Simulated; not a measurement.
The gradient vanishes at this geometry of [H7Si3]+ (point group Cs).

```xyz
10

Si     2.1064     0.3015     0.2615
Si     0.0406    -0.5357    -0.5652
Si    -2.1640     0.0484     0.1121
H      2.7766    -0.9113     0.7630
H      1.7865     1.2889     1.3008
H      2.7403     0.8697    -0.9413
H      0.1830    -1.5427    -1.6378
H     -2.1533    -0.2489     1.5553
H     -3.1019    -0.7632    -0.6738
H     -2.2140     1.4933    -0.1747
```
Charge +1, spin multiplicity 1.

Task: Is this stationary point a minimum or a saddle point for frozen-core MP2/def2-TZVP, restricted as run? Give the evidence from the Hessian.

Result: First-order saddle, 51i cm⁻¹. Modes (cm⁻¹): 51i, 35, 94, 297, 330, 419 (the lowest ones). The lowest imaginary mode moves mainly H10, H8, H9. Stepping along it and relaxing lowers the energy by 0.62 kJ/mol: the bonds are kept (that point against this one: another conformation, H–Si–Si–Si torsions 8/112/129/130° against 0/57/60/120/121/179°), and the point group is then C2 (minimum). Another start of this set ends 6.03 kJ/mol lower than the final point (a minimum; C1).
